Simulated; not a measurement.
System: BH₂, charge -1, multiplicity 1. 
Coordinates optimised at B3LYP-D3(BJ)/def2-TZVP:
```xyz
3

B     -0.2176    -0.0297    -0.0544
H      0.4359    -0.5187     0.8912
H      0.6519     0.6671    -0.6190
```
Charge -1, spin multiplicity 1.

Parts of the frozen-core correlation energy in cc-pVDZ (hartree). Frozen orbitals: 1; correlated occupied orbitals by spin: 3 and 3; virtual: 20 and 20.

| term | value |
|---|---|
| reference (HF) | -25.69514 |
| MP2 opposite-spin | (withheld) |
| MP2 same-spin | -0.01208 |
| CCSD correlation | (withheld) |
| (T) | -0.00262 |
| FCI minus CCSD(T) | -0.00088 |
| CCSDT minus CCSD(T) | -0.00074 |
| CCSDT(Q) minus CCSD(T) | (withheld) |
| T1 diagnostic | 0.011 |
| largest doubles amplitude | 0.144 |

Question: Fill in the missing entries.

Answer: 
- MP2 opposite-spin, value: -0.08264
- CCSD correlation, value: -0.12191
- CCSDT(Q) minus CCSD(T), value: -0.00085
